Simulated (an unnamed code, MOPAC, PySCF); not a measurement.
Noncovalent pair: HF (SMILES F) (first 2 atoms) with C3H6O (SMILES CC(C)=O); geometry from B3LYP-D3(BJ)/def2-TZVP, rigid monomers moved along the line of their centres of mass till H2···O6 is 1.87 Å.
(charge 0, multiplicity 1):
```json
[
 {"atom": "F", "x (Å)": "0.5477", "y (Å)": "-0.2664", "z (Å)": "0.3699"},
 {"atom": "H", "x (Å)": "-0.0277", "y (Å)": "-0.2993", "z (Å)": "1.1296"},
 {"atom": "C", "x (Å)": "1.2749", "y (Å)": "0.0405", "z (Å)": "3.7949"},
 {"atom": "C", "x (Å)": "-0.2094", "y (Å)": "-0.2024", "z (Å)": "3.8222"},
 {"atom": "C", "x (Å)": "-0.8735", "y (Å)": "-0.2736", "z (Å)": "5.1695"},
 {"atom": "O", "x (Å)": "-0.8636", "y (Å)": "-0.3352", "z (Å)": "2.8023"},
 {"atom": "H", "x (Å)": "1.4661", "y (Å)": "1.0702", "z (Å)": "4.1112"},
 {"atom": "H", "x (Å)": "1.7814", "y (Å)": "-0.6090", "z (Å)": "4.5115"},
 {"atom": "H", "x (Å)": "1.6768", "y (Å)": "-0.1060", "z (Å)": "2.7955"},
 {"atom": "H", "x (Å)": "-1.9549", "y (Å)": "-0.2909", "z (Å)": "5.0597"},
 {"atom": "H", "x (Å)": "-0.5460", "y (Å)": "-1.1834", "z (Å)": "5.6805"},
 {"atom": "H", "x (Å)": "-0.5673", "y (Å)": "0.5676", "z (Å)": "5.7946"}
]
```

Interaction energies are E(AB) − E(A) − E(B) at the monomers' geometry in the complex; basis-set methods are counterpoise corrected. Rows marked so take none.

Correlated levels freeze the cores. Rows in 6-31G*, STO-3G carry no dispersion term and start afresh at each structure (6-31G* with six Cartesian d functions). MP2/6-31G* freezes PySCF's default core. The state that AM1 reach isn't checked.

Codes used: unnamed code (Gaussian orbitals); MOPAC for AM1 (differences of heats of formation); PySCF for 6-31G* rows, STO-3G rows, the dispersion terms. Values without a source in brackets are computed.

| level | interaction energy (kJ/mol) |
|---|---|
| AM1 | -12.9 |
| HF/STO-3G (no counterpoise) | -22.2 |
| r2SCAN-D4/def2-TZVPPD | -47.7 |
| B3LYP-D4/def2-TZVPPD | -46.4 |
| PBE0-D4/def2-TZVPPD | -46.9 |
| wB97M-V/def2-TZVPPD | -45.6 |
| MP2/6-31G* (no counterpoise) | -51.0 |
| SCS-MP2/aug-cc-pVDZ | -37.7 |
| CCSD(T)/aug-cc-pVDZ | ___ |

Q: What belongs in the gaps?

A: 
- CCSD(T)/aug-cc-pVDZ, interaction energy (kJ/mol): -40.4

The unnamed code is a program for electronic structure.
